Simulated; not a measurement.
Question: All-electron calculation, scalar-relativistic Kohn-Sham, exchange-only LDA, spin-polarised, spherical densities, finite nucleus; open shells are filled with parallel spins first (spin-orbit coupling, left out, can overturn this in heavy ions); Fermi nuclear charge, rms radius of each element as measured or else 0.836 A^(1/3) + 0.57 fm. Program: a radial shooting solver on a logarithmic mesh with Libxc functionals. Response by self-consistent Sternheimer equations with the Hartree and adiabatic exchange-only LDA kernel, the relativistic mass of each level held fixed and spin-orbit coupling left out. For heavy and open-shell atoms this level of theory can miss by tens of per cent. Estimate the static dipole polarisabilities of Sb ([Kr] 4d10 5s2 5p3) and Rn2+ ([Hg] 6p4) and the C6 coefficients of the three pairs.

Answer: alpha = 52.36 and 15.87 bohr^3; C6 = 587.4 (Sb-Sb), 262.8 (Sb-Rn2+), 137.3 (Rn2+-Rn2+) hartree bohr^6.

Of two timed runs behind this, the shorter needed 1.3 s of wall time and the longer 1.9 s, on one thread (processor not recorded).
